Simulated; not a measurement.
Trend from Rf to Hs: ionisation energy by Delta-SCF between NIST ground configurations, and size. Calculated with a radial shooting solver on a logarithmic mesh with Libxc functionals: scalar-relativistic Kohn-Sham, PBE, spin-polarised, spherical densities, finite nucleus; open shells are filled with parallel spins first (spin-orbit coupling, left out, can overturn this in heavy ions); Fermi nuclear charge, rms radius of each element as measured or else 0.836 A^(1/3) + 0.57 fm.

| species | configuration | IE (eV) | NIST (eV) | kind | outermost | <r> outermost (bohr) |
|---|---|---|---|---|---|---|
| Rf | [Rn] 5f14 6d2 7s2 | 5.936 | 6.02 | theory | 7s | 3.33 |
| Db | [Rn] 5f14 6d3 7s2 | 7.173 | 6.8 | theory | 7s | 3.21 |
| Sg | [Rn] 5f14 6d4 7s2 | 8.352 | 7.8 | semi-emp. | 7s | 3.10 |
| Bh | [Rn] 5f14 6d5 7s2 | 9.492 | 7.7 | semi-emp. | 7s | 3.01 |
| Hs | [Rn] 5f14 6d6 7s2 | 7.953 | 7.6 | semi-emp. | 7s | 2.87 |

Reference values: NIST Atomic Spectra Database (exp. = measured, semi-emp. = semi-empirical, theory = theoretical value adopted there). Open shells are spherical and high-spin; term and fine-structure splittings are not resolved. Spin-orbit splitting is averaged out at the scalar-relativistic level.

Run times: 10 timed runs behind this needed 0.37 to 0.42 s of wall time each (median 0.4 s), on one thread (processor not recorded).
